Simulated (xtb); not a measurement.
xtb was given this input:
```
$ xtb mol.xyz --gfn 2 --chrg -1 --opt vtight --json

# file mol.xyz
4

C     -0.03322208     0.02805866     0.43720139
Cl    -0.01577694     1.70189541    -0.11111951
Cl     1.47040225    -0.84304411    -0.13700653
Cl    -1.49914865    -0.84283748    -0.18379256
```

What does this run give for the total energy at the end of the optimisation, HOMO-LUMO gap?


The total energy at the end of the optimisation is -15.9968 Eh and the HOMO-LUMO gap is 4.89 eV.
